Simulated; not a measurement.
Polarisability of neutral rutherfordium, [Rn] 5f14 6d2 7s2, at imaginary frequency. All-electron calculation, scalar-relativistic Kohn-Sham, exchange-only LDA, spin-polarised, spherical densities, finite nucleus; open shells are filled with parallel spins first (spin-orbit coupling, left out, can overturn this in heavy ions); Fermi nuclear charge, rms radius 5.95 fm (estimated from 0.836 A^(1/3) + 0.57 fm). Program: a radial shooting solver on a logarithmic mesh with Libxc functionals. Response by self-consistent Sternheimer equations with the Hartree and adiabatic exchange-only LDA kernel, the relativistic mass of each level held fixed and spin-orbit coupling left out.

| w (hartree) | alpha1(iw) (bohr^3) |
|---|---|
| 0.00266 | 127.2 |
| 0.0143 | 119.7 |
| 0.0360 | 98.70 |
| 0.0697 | 78.84 |
| 0.118 | 62.19 |
| 0.186 | 46.06 |
| 0.280 | 31.74 |
| 0.413 | 20.78 |
| 0.605 | 13.23 |
| 0.892 | 8.288 |
| 1.35 | 5.067 |
| 2.12 | 2.915 |
| 3.59 | 1.476 |
| 6.94 | 0.5750 |
| 17.5 | 0.1287 |

Static values: alpha1 = 127.5 bohr^3 (18.90 angstrom^3; uncoupled 260.5). C6 = 1460, triple-dipole C9 = 110600 atomic units. One-pole (London) frequency 4 C6 / (3 alpha1^2) = 0.120 hartree, against 0.068 for minus the highest occupied eigenvalue. Recommended static value: 112 bohr^3 (Schwerdtfeger and Nagle, 2023 table).

The calculation behind this took 2.9 s of wall time on one thread (processor not recorded).
